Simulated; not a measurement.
Reactions of `C=N[SiH](C)[SiH3]`.

Gas-phase electronic energies from the program, PBE0-D4/def2-TZVP geometries. CBS: MP2 limit from def2 TZ/QZ plus the TZ coupled-cluster correction, frozen cores. This one scheme is used for every species. DFT in def2-TZVPP. def2 core potentials past Kr. For Ge, I outer-core shells are correlated without core-valence functions, which leaves a few kJ/mol of doubt a bond. Scalar relativity is left out up to krypton. Each species was taken in one conformer, which may not be the lowest.

```
                                                                             reaction  MP2/CBS(def2) (kcal/mol)  r2SCAN-D4 (kcal/mol)  ωB97M-V (kcal/mol)
              `C=N[SiH](C)[SiH3]` + `[NH2][AlH2]` → `[AlH2][NH][SiH3]` + `C=N[SiH2]C`                     -15.2                 -11.8               -14.3
      `C=N[SiH](C)[SiH3]` + `[CH3][GeH2][I]` → `C[SiH]([SiH3])I` + `C=[N][GeH2][CH3]`                       5.3                   7.1                 7.1
      `C=N[SiH](C)[SiH3]` + `CN[SiH2][SiH3]` → `C[SiH]([SiH3])[SiH3]` + `C=N[SiH2]NC`                      -6.6                  -5.7                -6.2
                         `C=N[SiH](C)[SiH3]` + `CNCN` → `CNC(N)[SiH3]` + `C=N[SiH2]C`                       3.2                   5.5                 3.3
`C=N[SiH](C)[SiH3]` + `B[CH2][GeH2][NH2]` → `B[SiH](C)N=C` + `[NH2][GeH2][CH2][SiH3]`                       9.9                  11.8                 9.7
```

Give the CCSD(T)/CBS values in the same order. (Estimate.)

The program gave: -13.6, 5.8, -6.2, 4.4, 9.7 kcal/mol.

Largest T1 diagnostic: 0.013, for `C=N[SiH](C)[SiH3]`.

Wall-clock times of runs on species here (6 to 15 atoms): PBE0-D4/def2-TZVPP single point (15 runs), 1.2 to 7 s each; B97M-V/def2-TZVPP single point (7 runs), 3 to 13 s each; PBE0-D4/def2-TZVP relaxation (15 runs), 7.5 to 77 s each; CCSD(T)/def2-TZVPP single point (15 runs), 8 s to 22 min each. They ran on 2 to 4 threads of various Arm Neoverse and Intel Xeon processors (where recorded). Some hosts were shared, and the program was a development build.
